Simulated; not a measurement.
Starting geometry of a relaxation: [Li(OH)]+ (intended: bonds Li1–O2, O2–H3), every atom displaced at random, sigma 0.10 A.

```xyz
3

Li    -0.8544    -0.7880    -0.7349
O      0.0891     0.1973     0.0476
H      0.7653     0.5908     0.6872
```
Charge +1, spin multiplicity 2.

The numbers are results of B3LYP (VWN5)-D3(BJ)/def2-TZVP, unrestricted, not measurements.

After 8 energy evaluations the energy has fallen by 8.90 kcal/mol and the intended bonds are there. The end point (Cs): minimum.

Final geometry:
```xyz
3

Li    -0.9626    -0.9098    -0.8224
O      0.1468     0.3204     0.0796
H      0.8158     0.5896     0.7427
```

At the end point <S²> = 0.75. Bonds are judged by distance (1.2 times the sum of covalent radii, 1.32 for bridging hydrogen, 1.5 where pieces are held stiffly; atoms across a flat four-ring of two O, N, S or halogen bridges, and doubly bridged s-block atoms, are not joined).
